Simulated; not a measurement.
`O=C=[N][Ti]([F])([F])[N]=C=O`, charge 0, multiplicity 1.

(1) Give a relaxed structure at PBE0-D4/def2-TZVP (the Gaussian-basis code of the program). (Best estimate.)

## Answers

(1) Computed: 
Cartesian coordinates in Å:
```
O 1.2969 2.0962 2.8309
C 0.9350 1.2651 2.1077
N 0.5589 0.4025 1.3557
Ti -0.0235 -0.9379 0.1987
F -1.3718 -1.7809 0.9102
F 1.2738 -2.0630 -0.0948
N -0.5509 -0.1556 -1.4088
C -0.8941 0.3452 -2.4492
O -1.2243 0.8283 -3.4503
```
Point group C2v.
This is one stationary point; other conformers may exist.

Wall time of a run on this molecule: PBE0-D4/def2-TZVP vibrational analysis, 2.7 min. It ran on one NVIDIA H100 GPU, with 2 threads of AMD EPYC 7R13. Shared host and GPU; development build.
